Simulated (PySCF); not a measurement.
Ga(F)(OH)2(OH2) (FGaH4O3), SMILES O.[OH][Ga]([OH])[F] (of its parts, which are bonded in the computed structure), neutral, multiplicity 1. Atoms are numbered in the order given.

```xyz
9

Ga     0.1475    -0.1176    -0.1250
F      1.2340     1.2090     0.3349
O      0.6489    -1.7859     0.2433
H      1.4127    -1.8396     0.8276
O     -1.0315     0.2149    -1.4381
H     -1.1075    -0.4689    -2.1106
O     -1.2633     0.6579     1.2090
H     -1.9558     0.8757     0.5603
H     -0.8603     1.5019     1.4703
```

The structure is a stationary point at ωB97X-D3(BJ)/def2-SVP. The structure was generated by enumeration; whether it is a known compound was not checked. The values are those of a single conformer.

Two levels are set side by side: PBE/pcSseg-1 (PySCF) and KT2/pcSseg-1 (PySCF). GIAO shifts against CFCl3 (¹⁹F), H2O (¹⁷O), TMS (¹H) at the same level; non-relativistic, no solvent, atoms listed together averaged. Differences are taken from unrounded values.

| quantity | PBE |
|---|---|
| δ(¹⁹F) of F2 (ppm) | -213.3 |
| δ(¹⁷O) of O7 (ppm) | 57.1 |

**Question.** These are the PBE values. What does KT2 give? (The exact figures need the calculation; the answer reports its results.)

**Answer.** 
```tsv
quantity	KT2	PBE minus KT2
δ(¹⁹F) of F2 (ppm)	-217.6	4.3
δ(¹⁷O) of O7 (ppm)	52.8	4.4
```

Rough cost on one machine, each run with all the roots and properties that it gave: KT2 against PBE within a factor of 2.
